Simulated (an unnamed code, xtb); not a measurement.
System: C3H9Si, charge 0, multiplicity 2. It need not be the lowest isomer of its formula. SMILES: C[Si](C)C

Atoms: C1, Si2, C3, C4, H5, H6, H7, H8, H9, H10, H11, H12, H13. Bonds: C1-Si2, C1-H5, C1-H6, C1-H7, Si2-C3, Si2-C4, C3-H8, C3-H9, C3-H10, C4-H11, C4-H12, C4-H13.

Optimised bond lengths (Å) and angles (degrees) at several levels: GFN-FF with xtb; GFN1-xTB with xtb; GFN2-xTB with xtb; B3LYP-D3(BJ)/def2-TZVP with the unnamed code.

```tsv
coordinate	GFN-FF	GFN1-xTB	GFN2-xTB	B3LYP-D3(BJ)/def2-TZVP
C1-Si2	1.869	1.933	1.908	…
C1-H5	1.087	1.097	1.089	…
C1-H6	1.087	1.094	1.086	…
Si2-C3	1.869	1.933	1.908	…
Si2-C1-H5	111.3	111.4	110.6	…
Si2-C1-H6	109.8	112.6	111.6	…
```

Complete the blanks.


- C1-Si2, B3LYP-D3(BJ)/def2-TZVP: 1.886
- C1-H5, B3LYP-D3(BJ)/def2-TZVP: 1.096
- C1-H6, B3LYP-D3(BJ)/def2-TZVP: 1.091
- Si2-C3, B3LYP-D3(BJ)/def2-TZVP: 1.886
- Si2-C1-H5, B3LYP-D3(BJ)/def2-TZVP: 110.2
- Si2-C1-H6, B3LYP-D3(BJ)/def2-TZVP: 111.4
